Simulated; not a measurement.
Atom: sodium atom, Na, charge 0, multiplicity 2.

Wanted: ionisation energy to the singlet, in eV. Terms: six Cartesian d functions in 6-31G* and its kin unless marked 5d; no spin-orbit coupling; UHF or UKS for open shells; each state is the SCF solution reached for its charge and spin; non-relativistic.

| species | coefficient | E at HF/6-31G*, Eh | E at B3LYP/def2-TZVPD, Eh |
|---|---|---|---|
| charge 1, singlet | +1 | -161.65929 | -162.09255 |
| charge 0, doublet | -1 | -161.84144 | -162.29128 |

Measured values: NIST ASD by pymatgen's periodic table; they hold spin-orbit and core effects.  Value to compare with, the measured value: 5.14 eV. 1 Eh = 27.2114 eV.

Q: Work the quantity out at each level, and compare with the measured value.

A: 
- HF/6-31G*: the sum of coefficient times E is 0.18215 Eh, or 4.957 eV. Result: 4.96 eV. Its error against the measured value is -0.18 eV.
- B3LYP/def2-TZVPD: the sum of coefficient times E is 0.19873 Eh, or 5.408 eV. Result: 5.41 eV. Its error against the measured value is 0.27 eV.

The program is a code for electronic structure.
